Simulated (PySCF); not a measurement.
PySCF input (HF/def2-TZVPD):

```python
from pyscf import gto, scf, dft

mol = gto.M(
    atom='''
    Ge   -0.00000000   -0.00000000   -1.54512964
    Te    0.00000000    0.00000000    0.95084901
    ''',
    basis='def2-tzvpd',
    ecp='def2-tzvp',
    charge=-1,
    spin=1,
    symmetry='C2v',
    verbose=4,
)

mf = scf.UHF(mol).density_fit(auxbasis='def2-universal-jkfit')
mf.conv_tol = 1e-9
mf.max_cycle = 100
mf.max_memory = 1500
mf.kernel()
if not mf.converged:
    mf = mf.newton()
    mf.kernel(mf.make_rdm1())
mf.analyze()
```

Output:

```
ECP def2-tzvp not found for  Ge
PySCF version 2.14.0

[INPUT] verbose = 4
[INPUT] num. atoms = 2
[INPUT] num. electrons = 57
[INPUT] charge = -1
[INPUT] spin (= nelec alpha-beta = 2S) = 1
[INPUT] symmetry C2v subgroup None
[INPUT] Mole.unit = angstrom
[INPUT] Symbol           X                Y                Z      unit          X                Y                Z       unit  Magmom
[INPUT]  1 Ge     0.000000000000   0.000000000000  -1.545129640000 AA    0.000000000000   0.000000000000  -2.919871846548 Bohr   0.0
[INPUT]  2 Te     0.000000000000   0.000000000000   0.950849010000 AA    0.000000000000   0.000000000000   1.796844214714 Bohr   0.0

nuclear repulsion = 162.825149961343
point group symmetry = Coov, use subgroup C2v
symmetry origin: [0.00000000e+00 0.00000000e+00 8.99869555e-10]
symmetry axis x: [1. 0. 0.]
symmetry axis y: [0. 1. 0.]
symmetry axis z: [0. 0. 1.]
num. orbitals of irrep A1 = 49
num. orbitals of irrep A2 = 12
num. orbitals of irrep B1 = 26
num. orbitals of irrep B2 = 26
number of shells = 37
number of NR pGTOs = 207
number of NR cGTOs = 113
basis = def2-tzvpd
ecp = def2-tzvp

******** <class 'pyscf.df.df_jk.DFSymAdaptedUHF'> ********
method = DFSymAdaptedUHF
initial guess = minao
damping factor = 0
level_shift factor = 0
DIIS = <class 'pyscf.scf.diis.CDIIS'>
diis_start_cycle = 1
diis_space = 8
diis_damp = 0
SCF conv_tol = 1e-09
SCF conv_tol_grad = None
SCF max_cycles = 100
direct_scf = False
number electrons alpha = 29  beta = 28
Freeze 0 electrons in irreps []
    57 free electrons in irreps A1 A2 B1 B2
Set gradient conv threshold to 3.16228e-05
******** <class 'pyscf.df.df.DF'> ********
auxbasis = def2-universal-jkfit
init E= -2299.14195987365
alpha HOMO (B1) = -0.343237578143345  LUMO (B1) = -0.343237578143345
beta  HOMO (A1) = -0.686509073977547  LUMO (B1) = -0.343237578143345

WARN: HOMO -0.343237578143345 >= LUMO -0.343237578143345

WARN: alpha-B1 HOMO -0.343237578143345 > system LUMO -0.343237578143345

WARN: alpha-B2 LUMO -0.343237578143345 < system HOMO -0.343237578143345

WARN: beta-B1 LUMO -0.343237578143345 < system HOMO -0.343237578143345
[...]
beta  HOMO (B1) = -0.111090056072328  LUMO (A1) = 0.152001878537169
  HOMO = -0.0585912267326  LUMO = 0.1514929281  gap/eV = 5.71668
Extra cycle  E= -2342.43298787346  delta_E= -1.26e-10  |g|= 5.24e-06  |ddm|= 1.83e-05
converged SCF energy = -2342.43298787346  <S^2> = 0.78421358  2S+1 = 2.0339258
**** SCF Summaries ****
Total Energy =                       -2342.432987873462480
Nuclear Repulsion Energy =             162.825149961342845
One-electron Energy =                -3699.074710376501571
Two-electron Energy =                 1193.816572541696132
Two-electron Coulomb Energy =         1291.252779291902698
DFT Exchange-Correlation Energy =      -97.436206750206566
HOMO-LUMO gap [eV] =                     5.716681033842119
Wave-function symmetry = B1
alpha occupancy for each irrep:     A1   A2   B1   B2
                                    14    2    7    6
beta  occupancy for each irrep:     A1   A2   B1   B2
                                    14    2    6    6
**** MO energy ****
alpha MO #1 (A1 #1), energy= -405.058640230999 occ= 1
alpha MO #2 (A1 #2), energy= -51.965137448108 occ= 1
alpha MO #3 (B1 #1), energy= -46.053153653727 occ= 1
alpha MO #4 (B2 #1), energy= -46.0524723614906 occ= 1
alpha MO #5 (A1 #3), energy= -46.0508196396397 occ= 1
alpha MO #6 (A1 #4), energy= -7.00740498703335 occ= 1
alpha MO #7 (A1 #5), energy= -6.88617977797601 occ= 1
alpha MO #8 (B1 #2), energy= -4.98232643232421 occ= 1
alpha MO #9 (B2 #2), energy= -4.98179768505207 occ= 1
alpha MO #10 (A1 #6), energy= -4.97601717859882 occ= 1
alpha MO #11 (A1 #7), energy= -4.85380343966442 occ= 1
alpha MO #12 (B2 #3), energy= -4.85230345088168 occ= 1
alpha MO #13 (B1 #3), energy= -4.85087976986826 occ= 1
alpha MO #14 (A1 #8), energy= -1.71083522074015 occ= 1
alpha MO #15 (B2 #4), energy= -1.70960860704604 occ= 1
alpha MO #16 (B1 #4), energy= -1.70704194066465 occ= 1
alpha MO #17 (A2 #1), energy= -1.70551649433528 occ= 1
alpha MO #18 (A1 #9), energy= -1.70508998464768 occ= 1
alpha MO #19 (A1 #10), energy= -1.45530010481789 occ= 1
alpha MO #20 (A2 #2), energy= -1.45384210686472 occ= 1
alpha MO #21 (B2 #5), energy= -1.45221732703256 occ= 1
alpha MO #22 (A1 #11), energy= -1.44753127184058 occ= 1
alpha MO #23 (B1 #5), energy= -1.44688967762887 occ= 1
alpha MO #24 (A1 #12), energy= -0.585018875012864 occ= 1
alpha MO #25 (A1 #13), energy= -0.395498178066433 occ= 1
alpha MO #26 (B1 #6), energy= -0.157314102652364 occ= 1
alpha MO #27 (A1 #14), energy= -0.146380417708315 occ= 1
alpha MO #28 (B2 #6), energy= -0.115676362003605 occ= 1
alpha MO #29 (B1 #7), energy= -0.0585912267326023 occ= 1
alpha MO #30 (A1 #15), energy= 0.151492928100247 occ= 0
alpha MO #31 (B2 #7), energy= 0.166828839693808 occ= 0
alpha MO #32 (B1 #8), energy= 0.172918165012653 occ= 0
alpha MO #33 (B2 #8), energy= 0.17702957703799 occ= 0
alpha MO #34 (A1 #16), energy= 0.231301568311062 occ= 0
alpha MO #35 (A1 #17), energy= 0.234196538657376 occ= 0
alpha MO #36 (A2 #3), energy= 0.283619191465512 occ= 0
alpha MO #37 (A1 #18), energy= 0.284144894188876 occ= 0
alpha MO #38 (B1 #9), energy= 0.30009387541038 occ= 0
alpha MO #39 (B2 #9), energy= 0.30955300875332 occ= 0
alpha MO #40 (A1 #19), energy= 0.313196373383331 occ= 0
alpha MO #41 (A1 #20), energy= 0.332023145139102 occ= 0
alpha MO #42 (B1 #10), energy= 0.338995384288995 occ= 0
alpha MO #43 (A2 #4), energy= 0.340268922679551 occ= 0
alpha MO #44 (A1 #21), energy= 0.340420088651397 occ= 0
alpha MO #45 (B2 #10), energy= 0.346335853953908 occ= 0
alpha MO #46 (A1 #22), energy= 0.406122036396318 occ= 0
alpha MO #47 (B2 #11), energy= 0.485479853023783 occ= 0
alpha MO #48 (B1 #11), energy= 0.488369215542214 occ= 0
alpha MO #49 (A1 #23), energy= 0.520554082468829 occ= 0
alpha MO #50 (A2 #5), energy= 0.57927815616188 occ= 0
alpha MO #51 (A1 #24), energy= 0.579573279614868 occ= 0
alpha MO #52 (B1 #12), energy= 0.584101423492783 occ= 0
alpha MO #53 (B2 #12), energy= 0.592753867773695 occ= 0
alpha MO #54 (A1 #25), energy= 0.633365726888146 occ= 0
alpha MO #55 (A2 #6), energy= 0.688053076851292 occ= 0
alpha MO #56 (A1 #26), energy= 0.688214933882071 occ= 0
alpha MO #57 (A1 #27), energy= 0.71981819946381 occ= 0
alpha MO #58 (B1 #13), energy= 0.728603084941902 occ= 0
alpha MO #59 (B2 #13), energy= 0.731877321751682 occ= 0
alpha MO #60 (B1 #14), energy= 0.778606162030577 occ= 0
alpha MO #61 (B2 #14), energy= 0.790731392920961 occ= 0
alpha MO #62 (A1 #28), energy= 0.838293638319007 occ= 0
alpha MO #63 (A1 #29), energy= 0.895950307623207 occ= 0
alpha MO #64 (A1 #30), energy= 1.06886813888364 occ= 0
alpha MO #65 (B2 #15), energy= 1.21388209776705 occ= 0
alpha MO #66 (B1 #15), energy= 1.21714507502494 occ= 0
alpha MO #67 (A1 #31), energy= 1.2348875289579 occ= 0
alpha MO #68 (A2 #7), energy= 1.23508420997878 occ= 0
alpha MO #69 (A1 #32), energy= 1.25383172495692 occ= 0
alpha MO #70 (B1 #16), energy= 1.27700713061581 occ= 0
alpha MO #71 (B2 #16), energy= 1.27700740864276 occ= 0
alpha MO #72 (A2 #8), energy= 1.38245496928665 occ= 0
alpha MO #73 (A1 #33), energy= 1.3824735933145 occ= 0
alpha MO #74 (B2 #17), energy= 1.41798896256526 occ= 0
alpha MO #75 (B1 #17), energy= 1.41799163064731 occ= 0
alpha MO #76 (B2 #18), energy= 1.44043663251945 occ= 0
alpha MO #77 (B1 #18), energy= 1.44204615889146 occ= 0
alpha MO #78 (B2 #19), energy= 1.49448234505245 occ= 0
alpha MO #79 (B1 #19), energy= 1.49534189625329 occ= 0
alpha MO #80 (A1 #34), energy= 1.50867454501237 occ= 0
alpha MO #81 (A2 #9), energy= 1.50878198497135 occ= 0
alpha MO #82 (A1 #35), energy= 1.52199579180333 occ= 0
alpha MO #83 (A1 #36), energy= 1.7112995923886 occ= 0
alpha MO #84 (B2 #20), energy= 1.76786914984756 occ= 0
alpha MO #85 (B1 #20), energy= 1.77410878643556 occ= 0
alpha MO #86 (A1 #37), energy= 1.84539528625618 occ= 0
alpha MO #87 (A1 #38), energy= 1.95482046656467 occ= 0
alpha MO #88 (A2 #10), energy= 1.95482592185452 occ= 0
alpha MO #89 (B2 #21), energy= 1.96426405423586 occ= 0
alpha MO #90 (B1 #21), energy= 1.96639715905992 occ= 0
alpha MO #91 (A1 #39), energy= 2.14955631339558 occ= 0
alpha MO #92 (A1 #40), energy= 3.24335921932568 occ= 0
alpha MO #93 (A2 #11), energy= 3.24371217405406 occ= 0
alpha MO #94 (B2 #22), energy= 3.26044964083724 occ= 0
alpha MO #95 (B1 #22), energy= 3.27024688668794 occ= 0
alpha MO #96 (A1 #41), energy= 3.35543407986847 occ= 0
alpha MO #97 (B2 #23), energy= 3.48451447685203 occ= 0
alpha MO #98 (B1 #23), energy= 3.4845150461627 occ= 0
alpha MO #99 (A1 #42), energy= 3.49677678354294 occ= 0
alpha MO #100 (A2 #12), energy= 3.49680961100314 occ= 0
alpha MO #101 (B2 #24), energy= 3.59574797716836 occ= 0
alpha MO #102 (B1 #24), energy= 3.60028627835655 occ= 0
```
